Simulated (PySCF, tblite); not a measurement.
Species: methyl 2-furoate, C₆H₆O₃.
Numbering: `[CH3:1][O:2][C:3](=[O:4])[c:5]1[cH:6][cH:7][cH:8][o:9]1` (hydrogens: H10, H11, H12 on C1; H13 on C6; H14 on C7; H15 on C8)

Computed geometry: GFN2-xTB, gas phase.

Question: Give the optimised bond lengths and angles.

Answer: 
```
                  bond  length (Å)     order
                 C1–O2       1.419    single
                 O2–C3       1.340    single
                 C3=O4       1.207    double
                 C3–C5       1.465    single
                 C5–C6       1.375  aromatic
                 C6–C7       1.408  aromatic
                 C7–C8       1.366  aromatic
                 C8–O9       1.333  aromatic
                 C5–O9       1.351  aromatic
C1–H10, C1–H11, C1–H12       1.090    single
                C6–H13       1.070    single
                C7–H14       1.070    single
                C8–H15       1.073    single
```

Bonds in one row agree within 0.01 Å and their mean is given. Orders are formal, as drawn. A selection of angles:
```
   angle  degrees
C1–O2–C3    115.9
O2–C3–O4    124.0
O2–C3–C5    112.0
O4–C3–C5    124.0
C3–C5–C6    129.2
C3–C5–O9    120.9
C6–C5–O9    109.9
C5–C6–C7    106.1
C6–C7–C8    105.8
C7–C8–O9    111.1
C5–O9–C8    107.2
```

Dihedral angles: C1–O2–C3–O4 0° (synperiplanar); O2–C3–C5–C6 180° (antiperiplanar).

The C–O distances run from 1.207 Å (C3=O4, drawn double) to 1.419 Å (C1–O2, drawn single), a spread of 0.212 Å. The 5-membered ring C5–C6–C7–C8–O9 has internal angles of 105.8° to 111.1°; it is planar, 0.00 Å rms from its mean plane, widest ring torsion 0°. The C–C distances run from 1.366 Å (C7–C8, aromatic) to 1.465 Å (C3–C5, drawn single), a spread of 0.099 Å. The 9 heavy atoms lie in one plane (0.001 Å rms). Of the pairs four or more bonds apart, O4···H10 is among the closest relative to their van der Waals radii: 2.64 Å, 97 % of the sum of Bondi's values.

Point group: Cs (tolerance 0.08 Å). Its GFN2-xTB frequencies are all real (lowest 42 cm⁻¹). The numbers are those of one conformer. 3 starts were optimised and ended at 0.00, 0.08 and 0.86 kcal/mol (GFN2-xTB); the lowest of these is shown.

Cost: one of the runs behind this, the PBE0/pcSseg-1 NMR shielding run (15 atoms in its input), needed 26 s on one thread (processor not recorded).
